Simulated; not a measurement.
Reactions of C$_{3}$H$_{5}$BClF (`C=C(C)B(F)Cl`).

Calculated with an electronic-structure code (gas phase, PBE0-D4/def2-TZVP geometries, no zero-point term in ΔE). CCSD(T)/CBS adds triple-zeta CCSD(T) − MP2 to the extrapolated MP2 energy (def2 sets, frozen cores). This one scheme is used for every species. Functionals use def2-TZVPP. B3LYP here is the variant with VWN-RPA as its local correlation; programs differ in this. Each species was taken in one conformer, which may not be the lowest.

```csv
reaction,B3LYP-D4 (kJ/mol),ωB97X-V (kJ/mol),CCSD/CBS(def2) (kJ/mol),B2PLYP (kJ/mol),CCSD(T)/CBS(def2) (kJ/mol)
`C=C(C)B(F)Cl` + H₂S → `FB(S)Cl` + `C=CC`,-41,-41,-39,-44,-39
`C=C(C)B(F)Cl` + `OCS` → `FB(S)Cl` + `C=C(C)CO`,-70,-71,-70,-72,-71
`C=C(C)B(F)Cl` + `CC(C)N` → `CC(C)NB(F)Cl` + `C=CC`,-107,-105,-105,-106,-103
`C=C(C)B(F)Cl` + `FC(F)(F)O[SiH3]` → `FB(Cl)OC(F)(F)F` + `C=C(C)[SiH3]`,10,10,11,11,11
`C=C(C)B(F)Cl` + `C#CC[SiH3]` → `FB(Cl)C[SiH3]` + `C#CC(=C)C`,-19,-16,-18,-19,-19
`C=C(C)B(F)Cl` + `O[SiH3]` → `FB(Cl)O[SiH3]` + `C=CC`,-112,-109,-111,-113,-107
`C=C(C)B(F)Cl` + `COCO` → `COB(F)Cl` + `C=C(C)CO`,-125,-122,-128,-126,-126
```

Largest T1 diagnostic: 0.012, for `FB(S)Cl`.

Wall times of runs on species here: PBE0-D4/def2-TZVP vibrational analysis (14 runs), 2.9 s to 4.1 min each. They ran on 2 to 4 threads of various AMD EPYC, Arm Neoverse and Intel Xeon processors (where recorded), plus one NVIDIA H100 GPU for one of the runs. Some shared hosts and GPUs; development build.
